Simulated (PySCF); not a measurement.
A small calculation by hand: oscillator strength and radiative lifetime

Al2(mu-OH)2(Cl)4 (Al2Cl4H2O2), SMILES [Cl][Al]([Cl])[OH].[Cl][Al]([Cl])[OH] (of the two monomers; the molecule is their bridged dimer), neutral, multiplicity 1.

Geometry optimised at B3LYP-D3(BJ)/def2-SVP. The geometry has at least one imaginary mode, so it is a saddle point at that level. The isomer is the one that the SMILES or the coordinates give; other isomers of the formula were not compared. One conformer was computed; it need not be the lowest.

TDA-PBE0/def2-SVPD run with PySCF 2.14.0 puts the first singlet state with f over 0.02 at 7.40 eV (vertical), with the transition dipole (0.000, 0.000, -0.884) in atomic units.

Problem. Find the oscillator strength, the wavelength and the radiative lifetime that this transition would have in vacuum if emission retraced absorption.

Solution. 
|μ|² = 0.7815 au, so |μ| = 2.25 D. ΔE = 7.40/27.211 = 0.2719 hartree. f = (2/3) ΔE |μ|² = 0.142 (the program prints 0.142).
λ = 1239.84/7.40 = 168 nm; ν = 59685 cm⁻¹.
Einstein's coefficient A = 0.6670 ν² f s⁻¹ (ν in cm⁻¹) = 3.4e8 s⁻¹, so τ = 1/A = 3.0 ns. This state is S6; the lower singlets have f = 0.018, 0.000, 0.000, 0.000, 0.000. The figure is the radiative limit of this one transition; relaxation, internal conversion, crossing to triplets and a medium change what is measured.
